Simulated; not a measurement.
Program: an electronic-structure code.

input.yaml

```yaml
crystal:
  periodic: [false, false, false]
  atoms:
    - { symbol: Ta, position_ang: [-0.143782, -0.116174, -0.05817] }
    - { symbol: O, position_ang: [1.757522, -0.225675, 0.011537] }
    - { symbol: H, position_ang: [2.270773, -0.215736, 0.817201] }
    - { symbol: F, position_ang: [-0.064628, -0.025174, 1.872894] }
    - { symbol: O, position_ang: [-0.223075, -0.208015, -1.924815] }
    - { symbol: H, position_ang: [-0.266773, -0.259913, -2.870207] }
    - { symbol: O, position_ang: [-0.986232, 1.590493, 0.038692] }
    - { symbol: H, position_ang: [-1.166376, 2.059303, 0.851337] }
    - { symbol: O, position_ang: [-1.183974, -1.69164, 0.204319] }
    - { symbol: H, position_ang: [-1.412854, -2.049969, 1.059812] }
basis:
  gaussian: { orbitals: def2-SVP }
hamiltonian:
  xc: { name: BHLYP }
md:
  timestep: 0.5
  n_steps: 25
  ensemble: nve
  temperature: 300.0
  initial_velocities: maxwell_boltzmann
  seed: 155951
  friction: 0.005
  temperature_schedule: [{ n_steps: 10, end_temperature: 100.0 }]
```

Command:

```bash
$ dft run input.yaml --threads 2 --pin off --max-ram 3072MiB --backend cpu --events-out ev --progress --plain --runs-dir out
```

What does the program answer?

The program refused the input.

```
Error: invalid value for `md.friction`: only applies to ensemble: nvt_langevin or npt_langevin — drop it or switch ensemble
```

Run time: the BHLYP/def2-SVP dynamics run behind this (10 atoms in its input) lasted 0.03 s of wall time on 2 threads of Intel Xeon Platinum 8259CL (Skylake/Cascade Lake). The host was shared, and the program was a development build.
